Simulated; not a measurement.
Neutral ytterbium, 70 electrons, occupied as [Xe] 4f14 6s2 (the NIST ground configuration). Method: scalar-relativistic Kohn-Sham, LB94 model potential, spin-unpolarised, spherical densities, finite nucleus; Fermi nuclear charge, rms radius 5.3108 fm; computed with a radial shooting solver on a logarithmic mesh with Libxc functionals.

Unscreened Slater integrals over Kohn-Sham orbitals (hartree). Empty in this configuration: 5d.

| integral | value |
|---|---|
| F0(6s,6s) | 0.24870 |
| F0(6s,4f) | 0.32905 |
| G3(6s,4f) | 0.011445 |
| F0(6s,5p) | 0.31409 |
| G1(6s,5p) | 0.024515 |
| F0(6s,5s) | 0.31941 |
| G0(6s,5s) | 0.012465 |
| F0(6s,5d) | 0.27543 |
| G2(6s,5d) | 0.10006 |
| F0(4f,4f) | 1.2322 |
| F2(4f,4f) | 0.56952 |
| F4(4f,4f) | 0.35437 |
| F6(4f,4f) | 0.25414 |
| F0(4f,5p) | 0.75453 |
| F2(4f,5p) | 0.25055 |
| G2(4f,5p) | 0.13333 |
| G4(4f,5p) | 0.10111 |
| F0(4f,5s) | 0.86717 |
| G3(4f,5s) | 0.16043 |
| F0(4f,5d) | 0.44742 |
| F2(4f,5d) | 0.090082 |
| F4(4f,5d) | 0.041772 |
| G1(4f,5d) | 0.045927 |
| G3(4f,5d) | 0.033958 |
| G5(4f,5d) | 0.025069 |
| F0(5p,5p) | 0.62569 |
| F2(5p,5p) | 0.33401 |
| F0(5p,5s) | 0.67749 |
| G1(5p,5s) | 0.44548 |
| F0(5p,5d) | 0.41703 |
| F2(5p,5d) | 0.17455 |
| G1(5p,5d) | 0.19193 |
| G3(5p,5d) | 0.11605 |
| F0(5s,5s) | 0.74807 |
| F0(5s,5d) | 0.43086 |
| G2(5s,5d) | 0.10898 |
| F0(5d,5d) | 0.32967 |
| F2(5d,5d) | 0.15871 |
| F4(5d,5d) | 0.10079 |

The run behind this took 7.5 s on one thread (processor not recorded).
